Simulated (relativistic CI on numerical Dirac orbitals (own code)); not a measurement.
**Md³⁺ (5f12) in a crystal field**

Calculated by Dirac-Coulomb-Breit CI, separate exchange-only KLI orbitals for each configuration, model QED (radiative potential, 1s self-energy scaled to tabulated hydrogen-like ionisation energies), valence Slater integrals scaled by 0.85, one configuration in a parametric crystal field (own radial code).

Field parameters in Wybourne normalisation; cubic f-shell fields have B⁴₄ = √(5/14) B⁴₀ and B⁶₄ = −√(7/2) B⁶₀. The field is a parameter set, without covalency.

S and J are read from ⟨S²⟩ = S(S + 1) and ⟨J²⟩ = J(J + 1) of each level; they are not fictitious spins.

C2v, B20 = 700, B22 = -80, B40 = -2390, B42 = -850, B44 = -1740, B60 = 1170, B62 = 180, B64 = 310, B66 = -1330 cm⁻¹, the lowest 10 levels:

| E (cm⁻¹) | Degeneracy | S | J |
| --- | --- | --- | --- |
| 0.0 | 1 | 0.98 | 5.99 |
| 20.7 | 1 | 0.98 | 6.00 |
| 199 | 1 | 0.98 | 5.98 |
| 205 | 1 | 0.98 | 5.98 |
| 223 | 1 | 0.98 | 5.99 |
| 329 | 1 | 0.98 | 5.98 |
| 353 | 1 | 0.98 | 5.97 |
| 582 | 1 | 0.98 | 5.99 |
| 698 | 1 | 0.98 | 5.97 |
| 879 | 1 | 0.98 | 5.98 |

Oh, B40 = -5310, B60 = -1450 cm⁻¹, the lowest 16 levels:

```
E (cm⁻¹)  Degeneracy  Irrep     S     J
     0.0           2      E  0.98  5.99
    67.8           3     T2  0.98  5.99
     999           1     A1  0.95  5.69
    1168           3     T1  0.96  5.82
    1196           1     A2  0.98  6.00
    1286           3     T2  0.98  5.98
    4010           2      E  0.73  4.01
    4430           3     T1  0.76  4.24
    4903           1     A1  0.78  4.41
    5464           3     T2  0.77  4.02
   14515           3     T2  0.67  2.30
   15237           2      E  0.81  3.50
   15347           3     T1  1.00  4.99
   16153           3     T2  0.98  4.86
   16524           3     T1  0.99  4.92
   17044           2      E  0.84  3.99
```

D4h, B20 = 3760, B40 = 30, B44 = -2730, B60 = -890, B64 = -460 cm⁻¹, the lowest 16 levels:

```csv
E (cm⁻¹),Degeneracy,Irrep,S,J
0.0,1,A1,0.97,5.93
59.5,2,E,0.97,5.93
122,1,B1,0.97,5.93
1084,1,B2,0.98,5.99
1182,2,E,0.98,5.99
1322,1,A2,0.98,5.98
1457,1,A1,0.98,5.97
1741,2,E,0.98,5.98
2508,1,B1,0.98,5.95
2515,1,B2,0.98,5.96
4640,1,A1,0.75,4.09
4709,1,B1,0.74,4.15
4767,2,E,0.74,4.09
4795,1,A2,0.76,4.03
5205,1,B2,0.75,4.06
5275,2,E,0.75,4.03
```

The next free-ion level lies 3660 cm⁻¹ above the lowest; the field splits the ground level into components whose J stays near 6 as long as their spread is small against that gap.

Levels of this model without a field, named by their leading LS term: 3H_6 0, 3F_4 3660, 1D_2 14291, 3H_5 15202, 3H_4 19080, 3F_3 20116, 3P_2 30590, 3P_0 31834 cm⁻¹.
